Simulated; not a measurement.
The thulium ion Tm+, 68 electrons, occupied as [Xe] 4f13 6s1.

All-electron calculation, Dirac Kohn-Sham, XLYP, spin-unpolarised, spherical densities, finite nucleus; open shells are shared between the two j in proportion to 2j + 1; Fermi nuclear charge, rms radius 5.2256 fm. Program: a radial shooting solver on a logarithmic mesh with Libxc functionals.

Energy parts (Ry):
part                       energy
total                 -27164.3759
kinetic                30073.0853
electron-nucleus      -67291.4907
Hartree                10630.9589
exchange-correlation    -576.9294

Orbitals (lengths in bohr, moments of r in powers of bohr; r(max) is where P^2 peaks):
orbital,occ.,eigenvalue (Ry),r(max),<r>,<1/r>,<r^4>,small-component weight
1s1/2,2,-4352.600,0.01261,0.02001,79.07,8.080e-07,6.68e-02
2s1/2,2,-734.3547,0.07207,0.08430,19.06,0.0001243,1.50e-02
2p1/2,2,-700.0950,0.05402,0.07007,19.03,0.00007585,1.50e-02
2p3/2,4,-628.0216,0.06034,0.07746,16.42,0.0001046,1.38e-02
3s1/2,2,-165.3944,0.2035,0.2205,6.979,0.004694,4.84e-03
3p1/2,2,-150.2945,0.1911,0.2103,6.896,0.004199,4.78e-03
3p3/2,4,-135.0770,0.2043,0.2241,6.228,0.005334,4.42e-03
3d3/2,4,-109.2737,0.1611,0.1973,6.115,0.003726,4.31e-03
3d5/2,6,-105.9476,0.1647,0.2016,5.952,0.004010,4.20e-03
4s1/2,2,-32.95167,0.4647,0.4978,2.920,0.1143,1.56e-03
4p1/2,2,-26.87683,0.4664,0.5061,2.811,0.1278,1.48e-03
4p3/2,4,-23.43986,0.4944,0.5381,2.579,0.1632,1.34e-03
4d3/2,4,-13.43808,0.4961,0.5651,2.356,0.2257,1.16e-03
4d5/2,6,-12.81295,0.5052,0.5765,2.299,0.2446,1.12e-03
5s1/2,2,-4.39769,1.092,1.231,1.085,4.406,3.12e-04
5p1/2,2,-2.75996,1.192,1.393,0.9481,7.810,2.42e-04
5p3/2,4,-2.33934,1.282,1.509,0.8646,10.89,2.07e-04
4f5/2,5.57143,-0.75462,0.4928,0.7954,1.705,2.842,6.73e-04
6s1/2,1,-0.68013,3.090,3.575,0.3518,317.9,3.70e-05
4f7/2,7.42857,-0.66663,0.4983,0.8181,1.672,3.484,6.53e-04
5d3/2,0,-0.49622,1.957,2.766,0.4771,178.9,6.17e-05
5d5/2,0,-0.47590,2.034,2.867,0.4593,205.0,5.70e-05
6p1/2,0,-0.43203,3.879,4.523,0.2761,824.9,2.31e-05
6p3/2,0,-0.39933,4.170,4.818,0.2587,1045,2.09e-05

The highest occupied level is 4f7/2 at -9.070 eV. Summed over all electrons, <r^2> = 51.78 bohr^2, which gives a Langevin (diamagnetic) susceptibility term of -41 x 10^-6 cm^3/mol. For comparison, the ionisation energy in NIST's Atomic Spectra Database is 12.07 eV (semi-empirical). In exact Kohn-Sham theory the highest level is minus the ionisation energy, but local and semilocal functionals leave it too shallow, through self-interaction and a potential that decays too fast; potentials with the right tail come closer.

Beside tabulated values, note that spin-unpolarised runs miss the spin-polarisation part of the exchange energy of open shells.

Time and hardware: the run behind this took 0.28 s of wall time on one thread (processor not recorded).
